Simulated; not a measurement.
All-electron atom: neutral roentgenium in [Rn] 5f14 6d10 7s1 (a chosen configuration; the ground configuration is not known).

Calculated with a radial shooting solver on a logarithmic mesh with Libxc functionals: scalar-relativistic Kohn-Sham, LDA (Slater exchange, VWN5 correlation), spin-unpolarised, spherical densities, finite nucleus; Fermi nuclear charge, rms radius 6.05 fm (estimated from 0.836 A^(1/3) + 0.57 fm); hard spherical wall at 2 bohr.

Energy parts (eV):
| part | energy |
|---|---|
| total | -1244644.23 |
| kinetic | 1636259.32 |
| electron-nucleus | -3316570.78 |
| Hartree | 453500.41 |
| exchange-correlation | -17833.18 |

Orbitals (lengths in bohr, moments of r in powers of bohr; r(90%) holds 90 % of the orbital's charge):
orbital	occ.	eigenvalue (eV)	<r^2>	<r^4>	<r>	r(90%)
1s	2	-187259.6	0.0001454	6.610e-08	0.009989	0.0190
2s	2	-37875.27	0.002116	8.097e-06	0.04193	0.0664
2p	6	-28642.43	0.002182	9.651e-06	0.04206	0.0692
3s	2	-10059.01	0.01376	0.0002881	0.1094	0.162
3p	6	-7592.809	0.01641	0.0004218	0.1187	0.178
3d	10	-6061.942	0.01400	0.0003398	0.1095	0.169
4s	2	-2794.149	0.06156	0.005398	0.2335	0.334
4p	6	-1996.131	0.07763	0.008700	0.2615	0.377
4d	10	-1414.168	0.08378	0.01060	0.2701	0.397
4f	14	-869.0407	0.07600	0.009729	0.2567	0.390
5s	2	-658.0345	0.2389	0.07922	0.4621	0.650
5p	6	-393.6846	0.3217	0.1461	0.5353	0.758
5d	10	-184.2898	0.4203	0.2611	0.6087	0.879
5f	14	5.5398	0.6463	0.6670	0.7471	1.14
6s	2	-63.1477	1.017	1.382	0.9599	1.35
6p	6	6.1333	1.362	2.345	1.118	1.52
6d	10	70.4459	1.624	3.227	1.224	1.62
6f	0	144.9376	1.728	3.803	1.244	1.68
7s	1	117.2994	1.793	4.128	1.268	1.71
7p	0	184.1802	1.740	4.104	1.235	1.74
7d	0	260.7039	1.665	3.931	1.198	1.75

The highest occupied level is 7s at 117.30 eV. The pressure on the wall is 29400 GPa. Summed over all electrons, <r^2> = 46.67 bohr^2, which gives a Langevin (diamagnetic) susceptibility term of -37 x 10^-6 cm^3/mol. The electron density at the nucleus is 3.679e+07 e/bohr^3 (large components only). The density falls to 0.001 e/bohr^3 at r = 1.98 bohr.

Time and hardware: the calculation behind this took 0.2 s of wall time on one thread (processor not recorded).
